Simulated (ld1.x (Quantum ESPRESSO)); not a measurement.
PBE RRKJ dataset for neodymium (Nd), scalar-relativistic all-electron reference.

| Quantity | Value |
| --- | --- |
| Element | neodymium |
| Generator | ld1.x (Quantum ESPRESSO) 7.5 |
| Type | norm-conserving RRKJ (Kleinman–Bylander form) |
| Functional | PBE |
| Relativity | scalar-relativistic |
| Frozen core | [Kr] 4d10 |
| Valence charge | 14 |
| Reference configuration | 4f3 5s2 5p6 5d1 6s2 6p0 |
| Partial waves | 5p (bound): rc 2.00 bohr; 5d (bound): rc 2.90 bohr; 4f (bound): rc 1.75 bohr; 5s (bound): rc 2.50 bohr |
| Local potential | the s channel |
| Core correction | a·sin(br)/r model core inside 1.75 bohr |

Occupied shells without a wave of their own: 6s. They enter only through the test configuration that unscreens the potential, and ld1.x also counts them in the model core charge.

All-electron outer shells of the reference configuration (PBE, scalar-relativistic, ld1.x):

```json
{"shell": "4p", "level (eV)": "-232.73", "outermost node (bohr)": "0.32", "outermost maximum (bohr)": "0.59"}
{"shell": "4d", "level (eV)": "-123.13", "outermost node (bohr)": "0.29", "outermost maximum (bohr)": "0.62"}
{"shell": "5s", "level (eV)": "-43.70", "outermost node (bohr)": "0.72", "outermost maximum (bohr)": "1.31"}
{"shell": "5p", "level (eV)": "-24.67", "outermost node (bohr)": "0.77", "outermost maximum (bohr)": "1.48"}
{"shell": "4f", "level (eV)": "-6.90", "outermost node (bohr)": "–", "outermost maximum (bohr)": "0.65"}
{"shell": "6s", "level (eV)": "-3.87", "outermost node (bohr)": "1.74", "outermost maximum (bohr)": "3.60"}
{"shell": "5d", "level (eV)": "-2.92", "outermost node (bohr)": "0.87", "outermost maximum (bohr)": "2.08"}
{"shell": "6p", "level (eV)": "-1.34", "outermost node (bohr)": "2.07", "outermost maximum (bohr)": "4.74"}
```

What the tests gave:

```json
{"Configuration tests": "no test is counted, since the test run did not reproduce the reference configuration"}
```

A Bessel basis up to 400 Ry misses an occupied level by 0.02 Ry, so cutoffs and ghosts were not judged. The potential misses its own reference levels by up to 1.3 eV, so it is not fit for use. ld1.x takes every shell without a wave as core, so the model core holds the 6s electrons as well and exchange and correlation see them twice. This cancels in the reference configuration, but the file is broken for other ones, and its errors say nothing about a proper core correction.

Generation and tests took about 3.1 s on one core of a shared server CPU.
